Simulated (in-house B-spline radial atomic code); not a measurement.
## Removing one electron from Bh39+

Closed shell [Xe] 4f14. Computed with an all-electron radial atomic-structure program (B-spline basis): Koopmans values of Dirac-Hartree-Fock plus a diagonal self-energy, in second order or with its direct term screened (direct RPA, with the hole-particle interaction, or full time-dependent Hartree-Fock), linearised in energy; no-pair Dirac-Coulomb Hamiltonian, finite nucleus. Shifts add to the Koopmans value (the ΔSCF shift is orbital relaxation alone); the final value takes TDHF screening with Breit and QED.

The configuration is carried over from the isoelectronic series.

Command:
```bash
python run_mb.py task.json out
```
Settings (nuclear radius in fm, box in bohr, cutoff in hartree):
```
basis_form          2
Z                   107
core_configuration  [Xe] 4f14
rms_radius          5.97332
mass_number         270
speed_of_light      137.036
box_radius          2.998
lmax                7
intervals           56
virtual_cutoff      45796.0
```

Cost of the run: 92 s on 1 thread of Intel(R) Xeon(R) Platinum 8488C (shared host).

Energies in eV:

| subshell | Koopmans | ΔSCF shift | second order | direct RPA | hole-particle | TDHF | Breit + QED | final |
| --- | --- | --- | --- | --- | --- | --- | --- | --- |
| 5p3/2 | 1515.98 | -0.604 | ? | ? | ? | ? | ? | ? |

Problem. What does the self-energy do to 5p3/2?

Solution. It shifts the removal energy by 1.683 eV in second order, 1.386 with direct RPA, 1.462 with the hole-particle term and 1.510 with TDHF screening (quasi-particle weight 0.995); Breit and QED add -1.742 eV. The final value is 1515.75 eV.
